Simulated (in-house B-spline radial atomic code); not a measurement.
Orbital energies and mean radii along the 22-electron series, configuration [Ar] 3d4. The effective charge is n√(-2ε), a non-relativistic measure. Computed with an all-electron radial atomic-structure program (B-spline basis): non-relativistic Hartree-Fock, average of the configuration, point nuclei.

For ions that NIST doesn't list, the configuration is carried over from the isoelectronic series.

This level leaves out relativity, spin-orbit splitting included, which matters for heavy ions.

```
  ion    Z  energy of 3p (Eh)  mean radius of 3p (bohr)  energy of 1s (Eh)  mean radius of 1s (bohr)  energy of 2s (Eh)  mean radius of 2s (bohr)  effective charge of 3p
Hs86+  108            -475.12                   0.12825           -5453.03                  0.013984           -1199.41                   0.05775                  92.478
Mt87+  109                  ?                         ?                  ?                         ?                  ?                         ?                       ?
Ds88+  110            -495.94                   0.12567           -5663.62                  0.013728           -1248.85                  0.056661                  94.482
Rg89+  111            -506.51                   0.12441           -5770.41                  0.013603           -1273.95                  0.056131                  95.484
Cn90+  112             -517.2                   0.12319            -5878.2                  0.013481            -1299.3                  0.055611                  96.486
Fl92+  114                  ?                         ?                  ?                         ?                  ?                         ?                       ?
Mc93+  115            -549.92                   0.11965           -6207.58                  0.013127           -1376.84                  0.054108                  99.492
Lv94+  116            -561.05                   0.11851           -6319.38                  0.013013           -1403.19                  0.053625                  100.49
Ts95+  117                  ?                         ?                  ?                         ?                  ?                         ?                       ?
Og96+  118            -583.64                    0.1163           -6545.97                  0.012791           -1456.64                  0.052684                   102.5
```

Question: Fill in the row of Mt87+.

Answer: energy of 3p (Eh): -485.47; mean radius of 3p (bohr): 0.12694; energy of 1s (Eh): -5557.82; mean radius of 1s (bohr): 0.013854; energy of 2s (Eh): -1224; mean radius of 2s (bohr): 0.0572; effective charge of 3p: 93.48.

Question: Fill in the row of Fl92+.

Answer: energy of 3p (Eh): -538.9; mean radius of 3p (bohr): 0.1208; energy of 1s (Eh): -6096.79; mean radius of 1s (bohr): 0.013243; energy of 2s (Eh): -1350.74; mean radius of 2s (bohr): 0.0546; effective charge of 3p: 98.49.

Question: Fill in the row of Ts95+.

Answer: energy of 3p (Eh): -572.29; mean radius of 3p (bohr): 0.1174; energy of 1s (Eh): -6432.17; mean radius of 1s (bohr): 0.012901; energy of 2s (Eh): -1429.79; mean radius of 2s (bohr): 0.053151; effective charge of 3p: 101.5.

Question: How does the screening of 3p change?

Answer: Z less the effective charge goes from 15.52 at Z = 108 to 15.50 at Z = 118.

Run times: 10 timed runs behind this needed 0.03 to 0.05 s of wall time each (median 0.05 s), on one thread (processor not recorded).
